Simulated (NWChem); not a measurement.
```
             SMILES  formula       geometry optimised at
-  ----------------  -------  --------------------------
A       [SeH][Se]Br   HSe2Br               PBE0/def2-SVP
B       C[C@H]1CCO1    C4H8O  B3LYP/6-31G* (spherical d)
C            F[SeH]     HSeF  B3LYP/6-31G* (spherical d)
D  [F][La]([F])[Br]   LaBrF2         PBE-D3(BJ)/def2-SVP
```

Q: Rank by vertical ionisation energy (ΔSCF), lowest first, as NWChem gives it at PBE/def2-SVP; def2 core potentials past Kr. Flexible species stand in one conformer each, which need not be the lowest.

A: A (8.71 eV), B (9.00 eV), C (9.64 eV), D (10.06 eV)
